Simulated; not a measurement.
Exchange energies: the exact (Fock) value of the Kohn-Sham orbitals and density-functional approximations, as 100 (|E| - |E exact|)/|E exact|, negative where the magnitude is too small. Species: Hg [Hg]; As4+ [Ar] 3d10 4s1; Be+ [He] 2s1. Calculated with a radial shooting solver on a logarithmic mesh with Libxc functionals: non-relativistic Kohn-Sham, PBE, spin-polarised, spherical densities, point nucleus. Every spin shell is full or empty, so the densities are truly spherical. Functionals are evaluated on that one density, not self-consistently.

| functional | Hg | As4+ | Be+ |
|---|---|---|---|
| exact (hartree) | -345.057 | -80.1904 | -2.49616 |
| LDA | -3.77 | -5.71 | -13.41 |
| B88 | +0.09 | +0.15 | -0.22 |
| PBEsol | -1.77 | -2.54 | -5.56 |
| revPBE | -0.23 | -0.12 | +0.16 |
| RPBE | -0.20 | -0.04 | +0.46 |
| PW91 | +0.07 | +0.09 | -0.88 |
| SOGGA | -1.78 | -2.56 | -5.74 |
| B86b | +0.03 | +0.15 | -0.29 |
| G96 | +0.49 | +0.41 | -0.05 |
| EV93 | -0.49 | +0.22 | +4.63 |
| APBE | +0.27 | +0.53 | +0.38 |
| r2SCAN | -0.16 | +0.03 | -0.02 |
| Tao-Mo | -0.81 | -0.57 | +0.56 |
| MVS | +0.09 | +0.08 | -0.07 |

Timing: 3 timed runs behind this took 0.13 to 0.43 s of wall time each, on one thread (processor not recorded).
